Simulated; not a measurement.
**Interaction energy ladder**

The pair of Li⁺ (SMILES [Li+], atom 1) and C2H6S (SMILES CSC, atoms 2–10), both closed shells, in one local arrangement (a lower one may exist), relaxed at PBE0-D4/def2-TZVP:

```
atom    x (Å)    y (Å)    z (Å)
 Li1   0.0994   0.1521  -2.8010
  C2   1.3868  -0.0746   0.3370
  S3  -0.0070  -0.6853  -0.6276
  C4  -1.4076   0.0390   0.2439
  H5   1.4152   1.0140   0.3604
  H6   2.2978  -0.4644  -0.1171
  H7   1.3055  -0.4708   1.3488
  H8  -1.3484   1.1263   0.2695
  H9  -2.3150  -0.2758  -0.2713
 H10  -1.4268  -0.3607   1.2575
```

Program: an electronic-structure code. Basis: def2-TZVPPD, with def2-QZVPPD for the basis limit. Cores are frozen in the correlated methods. The outer core shell of Li, Na, Mg and K is correlated. B3LYP uses VWN-RPA correlation. Extrapolation: Hartree–Fock as exp(−7.88 √X), correlation as X^−2.97. Interaction energies count from these two fragments, frozen as in the pair, with the counterpoise correction; negative means bound.

Problem. What is the interaction energy by CCSD(T) at an estimated basis limit (MP2 extrapolated from triple and quadruple zeta, plus CCSD(T) − MP2 in triple zeta)? (Judge from chemistry; the value comes from the calculation.)

Solution. The calculation gives: -32.37 kcal/mol. Hartree–Fock alone gives -33.01 kcal/mol at the basis limit. It counts from the two fragments frozen as in the pair.

The same quantity by other methods in triple zeta, and each one's difference from that estimate:
| method | E_int (kcal/mol) | difference |
| --- | --- | --- |
| PBE-D4 | -34.37 | -2.00 |
| revPBE-D4 | -33.51 | -1.14 |
| BLYP-D4 | -34.07 | -1.70 |
| r2SCAN-D4 | -32.19 | 0.18 |
| B97M-V | -32.34 | 0.04 |
| PBE0-D4 | -34.44 | -2.07 |
| B3LYP-D4 | -34.37 | -2.00 |
| HSE06-D4 | -34.44 | -2.07 |
| wB97X-V | -33.53 | -1.16 |
| wB97M-V | -33.03 | -0.65 |
| B2PLYP | -33.24 | -0.87 |
| HF | -32.67 | -0.29 |
| MP2 | -31.41 | 0.97 |
| CCSD | -31.49 | 0.88 |
| CCSD(T) | -31.35 | 1.02 |
Differences are method less estimate.

Problem. Which atoms make the shortest contact between the fragments?

Solution. Li1 and S3, 2.33 Å apart.

Energy to bend the free fragments (PBE0-D4 minima) into their shapes in the pair, CCSD(T)/def2-TZVPPD: C2H6S 0.50 kcal/mol. This must be added to the interaction energy to get the binding energy from relaxed fragments.

Basis-set superposition shift (counterpoise-corrected less uncorrected): CCSD(T) 0.36; MP2 0.34; HF 0.03; PBE0-D4 0.05; wB97M-V 0.08 kcal/mol.

The T1 diagnostic stays at or below 0.010.

For scale, one of the runs: CCSD(T)/def2-TZVPPD, 249 basis functions, launched by `dft run in.yaml --threads 4 --pin off --events-out ev --progress --plain --max-ram 9574MiB`. The run took 43 s on 4 CPU threads of an Intel Xeon Platinum 8559C (shared host), with 5.2 GiB of host memory at its peak.
